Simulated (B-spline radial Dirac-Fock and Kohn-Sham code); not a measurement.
## Compton profile of Db⁷¹⁺

System: the Db⁷¹⁺ ion, configuration [Ar] 3d10 4s2 4p4 (predicted ground configuration).

Calculated with a B-spline atomic structure program, using the impulse approximation on relativistic Hartree-Fock (Dirac-Fock) wave functions, averaged over the configuration. pz is in atomic units of momentum; subshell profiles are per electron, for a selection of subshells; open shells are spread over both j values by their weights.

```
  pz  J total   J 3s1/2   J 3p1/2   J 3p3/2   J 4p3/2
   0   0.9712    0.0463    0.0269    0.0310    0.0547
0.58   0.9689    0.0462    0.0269    0.0310    0.0547
0.82   0.9666    0.0460    0.0269    0.0310    0.0546
 1.2   0.9614    0.0456    0.0269    0.0310    0.0546
 1.7   0.9515    0.0449    0.0269    0.0310    0.0544
 2.4   0.9323    0.0436    0.0269    0.0310    0.0538
 3.3   0.8989    0.0413    0.0268    0.0309    0.0521
 4.7   0.8315    0.0367    0.0266    0.0304    0.0462
 6.7   0.7208    0.0290    0.0258    0.0290    0.0324
 9.6   0.5806    0.0180    0.0233    0.0246    0.0136
  14   0.4416   0.00740    0.0168    0.0152   0.00611
  19   0.3137   0.00388   0.00906   0.00639   0.00511
  27   0.1696   0.00353   0.00240   0.00175   0.00121
  39  0.07700   0.00161  0.000976   0.00144  0.000474
  55  0.03271  0.000269  0.000836  0.000789  0.000308
  78  0.01303  0.000111  0.000382  0.000210  8.46e-05
```

J(0) = 0.9712. The 4s1/2 subshell gives the largest part, 16 %.

Mean momentum ⟨p⟩ by subshell (a.u.): 1s1/2 148, 2s1/2 52.5, 2p1/2 67.1, 2p3/2 48.5, 3s1/2 25.7, 3p1/2 30.3, 3p3/2 25.0, 3d3/2 29.8, 3d5/2 28.4, 4s1/2 15.7, 4p1/2 17.6, 4p3/2 15.6.
